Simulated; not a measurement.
Charge is removed step by step from the 7s down level of neutral oganesson, starting from [Rn] 5f14 6d10 7s(up 1, down 1) 7p6. Method: scalar-relativistic Kohn-Sham, PBE, spin-polarised, spherical densities, point nucleus; computed with a radial shooting solver on a logarithmic mesh with Libxc functionals.

| removed (e) | E - E(0) (eV) | eigenvalue (eV) | E minus straight line (eV) |
|---|---|---|---|
| 0 | 0.000 | -28.626 | 0.000 |
| 0.1 | 2.906 | -29.534 | -0.425 |
| 0.2 | 5.903 | -30.454 | -0.758 |
| 0.3 | 8.993 | -31.387 | -0.998 |
| 0.4 | 12.176 | -32.331 | -1.145 |
| 0.5 | 15.455 | -33.285 | -1.197 |
| 0.6 | 18.829 | -34.250 | -1.153 |
| 0.7 | 22.300 | -35.224 | -1.013 |
| 0.8 | 25.869 | -36.207 | -0.774 |
| 0.9 | 29.537 | -37.199 | -0.437 |
| 1 | 33.304 | -38.200 | 0.000 |

Removing the whole electron costs 33.304 eV by Delta-SCF, against 28.626 eV from minus the eigenvalue at the starting occupation. Slater's transition state (half an electron removed) gives 33.285 eV. Integrating minus the eigenvalue over the occupation (Janak's theorem) gives 33.327 eV. In this scalar-relativistic scheme the density is built from large components alone, so the theorem holds only approximately. The mean slope of the eigenvalue, de/dn, is 9.57 eV per electron.

Timing: 11 timed runs behind this took 0.53 to 0.57 s of wall time each (median 0.55 s), on one thread (processor not recorded).
